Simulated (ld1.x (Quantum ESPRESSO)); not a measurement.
nickel (Ni) ultrasoft: all-electron and pseudo phase curves

```
Element                 : Ni
Generator               : ld1.x (Quantum ESPRESSO) 7.5
Type                    : ultrasoft
Functional              : PBE
Relativity              : fully relativistic
Frozen core             : [Ar]
Valence charge          : 10
Reference configuration : 3d8 4s1 4p0 (charge +1)
Partial waves           : 4s (bound): rcut 2.15, rcutus 2.40 bohr; 4s channel at -0.3 Ry: rcut 2.15, rcutus 2.40 bohr; 4p (bound, empty): rcut 2.70, rcutus 3.00 bohr; 4p channel at -0.2 Ry: rcut 2.70, rcutus 3.00 bohr; 3d (bound): rcut 0.95, rcutus 1.25 bohr; 3d channel at -0.95 Ry: rcut 0.95, rcutus 1.25 bohr
Local potential         : all-electron potential smoothed inside 1.95 bohr (lloc = -1)
Core correction         : a·sin(br)/r model core inside 0.60 bohr
Augmentation charge     : built from norm-conserving waves at rcut, not smoothed further
```

Open shells are filled in proportion to 2j + 1 (rel_dist='average').

The phase is arctan(r·u′/u) with u = r·R(r), unwrapped; energies in Ry, scanned from -3 to 5 Ry. A pole is an energy at which the radial function vanishes at the test radius. The pseudo phase is shifted by a multiple of π to meet the all-electron one at the reference energy, and phase errors are pseudo minus all-electron; the curves can meet again beyond the range given. Levels narrower than the energy grid can be missing from the lists of poles.

Task: For each channel, where are the poles, and over which energies does the pseudopotential scatter like the atom?

Result:

```
channel  radius (bohr)  reference energy (Ry)  poles, all-electron  poles, pseudo  unbroken range about the reference energy with phases within 0.05 rad  phase error 1 Ry above the reference energy (rad)
      s           3.23                  -0.97          -0.41, 4.27    -0.41, 3.79                                                              below 3.9                                             +0.000
   p1/2           3.23                  -0.56                 0.34     0.34, 4.02                                                              below 1.9                                             -0.000
   p3/2           3.23                  -0.55                 0.38     0.38, 4.04                                                              below 1.9                                             -0.000
   d3/2           3.23                  -1.33          -1.30, 1.79    -1.30, 1.79                                                              below 3.6                                             -0.000
   d5/2           3.23                  -1.31          -1.28, 1.79    -1.28, 1.80                                                              below 3.7                                             -0.000
```

Phases in the p3/2 channel:

```
E (Ry)  all-electron  pseudo
 -3.00         1.361   1.361
 -2.52         1.332   1.332
 -2.04         1.287   1.287
 -1.56         1.203   1.203
 -1.08         0.976   0.975
 -0.60        -0.298  -0.298
 -0.12        -1.356  -1.356
  0.36        -1.567  -1.567
  0.84        -1.674  -1.675
  1.32        -1.779  -1.782
  1.80        -1.958  -1.982
  2.28        -2.575  -2.872
  2.76        -4.035  -4.271
  3.24        -4.438  -4.550
  3.72        -4.568  -4.660
  4.20        -4.635  -4.738
  4.68        -4.679  -4.825
```

The calculation behind this took 3.7 s of wall time on one thread (processor not recorded).
